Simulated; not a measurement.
Coulomb parameter of the 5f shell of the actinium ion Ac+ in the model configuration [Rn] 5f0.5 7s1.5, as a second difference U = [E(n + 0.25) + E(n - 0.25) - 2 E(n)] / (0.25)^2 with all orbitals relaxed. "Bare": the charge of the atom changes with n. "Screened": the 7s shell takes up the change at fixed total charge, which measures U(5f,5f) + U(7s,7s) - 2 U(5f,7s). Calculated with a radial shooting solver on a logarithmic mesh with Libxc functionals: Dirac Kohn-Sham, PBE, spin-unpolarised, spherical densities, finite nucleus; open shells are shared between the two j in proportion to 2j + 1; Fermi nuclear charge, rms radius 5.6697 fm.

| case | configuration | E - E(n) (eV) |
|---|---|---|
| start | [Rn] 5f0.5 7s1.5 | 0.000 |
| bare +0.25 | [Rn] 5f0.75 7s1.5 | -0.978 |
| bare -0.25 | [Rn] 5f0.25 7s1.5 | 1.538 |
| screened +0.25 | [Rn] 5f0.75 7s1.25 | 0.981 |
| screened -0.25 | [Rn] 5f0.25 7s1.75 | -0.863 |

U(bare) = 8.959 eV, U(screened by 7s) = 1.881 eV.

Run times: 5 timed runs behind this took 0.26 to 0.28 s of wall time each (median 0.27 s), on one thread (processor not recorded).
